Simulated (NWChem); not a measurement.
System: C₄H₄N₂; SMILES C=C/N=C\C#N

The following NWChem deck was run.

```
start job
memory heap 200 mb stack 900 mb global 1100 mb
geometry units angstroms noautosym nocenter noautoz
  C     -0.538376    -2.487793     0.001489
  C     -0.403106    -1.154312    -0.001438
  N      0.874970    -0.594369    -0.000130
  C      1.031845     0.680536     0.000368
  C     -0.025212     1.667524    -0.000409
  N     -0.864804     2.473224    -0.000988
  H      0.336419    -3.130426     0.004738
  H     -1.518704    -2.952692     0.000928
  H     -1.275354    -0.496137    -0.004797
  H      2.045408     1.079711     0.001419
end
basis spherical
  * library pcsseg-1
end
dft
  xc pbe0
  iterations 150
end
property
  shielding
end
task dft property
```

Geometry: optimised at B3LYP/6-31G* (spherical d).

GIAO values for the isolated, static molecule; σ is the absolute isotropic shielding, δ = σ(reference) − σ with the isolated reference molecule computed at the same levels (13C: tetramethylsilane, 1H: tetramethylsilane, 15N: ammonia).

Atoms are numbered as in the input.

**Question.** Give the results of this calculation. (PBE0/pcSseg-1, GIAO.) Quantities: δ C1 (ppm); δ C2 (ppm); δ N3 (ppm); δ C4 (ppm); δ N6 (ppm); δ H8 (ppm); δ H10 (ppm).

**Answer.** 
```yaml
"δ C1 (ppm)": 138.5
"δ C2 (ppm)": 153.2
"δ N3 (ppm)": 436.0
"δ C4 (ppm)": 134.6
"δ N6 (ppm)": 336.6
"δ H8 (ppm)": 6.13
"δ H10 (ppm)": 6.97
```
